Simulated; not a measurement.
Spin states of germanium monoxide, started from a rough parent molecule geometry. Each multiplicity (1, 3) was relaxed separately from this start (or a copy with other small noise):

```xyz
2

Ge     0.7718    -0.0041    -0.0058
O     -0.7718     0.0041     0.0058
```

Charge 0. Energies are electronic, without zero-point terms. Runs at multiplicity 5 are not shown (unconverged, doubtful or too high), so this orders the listed states alone. The multiplicity alone is fixed; the spatial state is the one that the search reached.

### Question
What spin state does PBE/def2-TZVP (unrestricted) prefer here?

### Answer
Singlet < triplet. The singlet lies lowest; the triplet follows 80.8 kcal/mol above it.

```
state    ΔE (kcal/mol)  <S²>  point group     bonding  Hessian
-------  -------------  ----  -----------  ----------  -------
singlet            0.0  0.00          C∞v  same bonds  minimum
triplet           80.8  2.01          C∞v  same bonds  minimum
```

- singlet: Bonds (Å): Ge1–O2 1.647.
- triplet: Distances (Å): Ge1–O2 1.881.
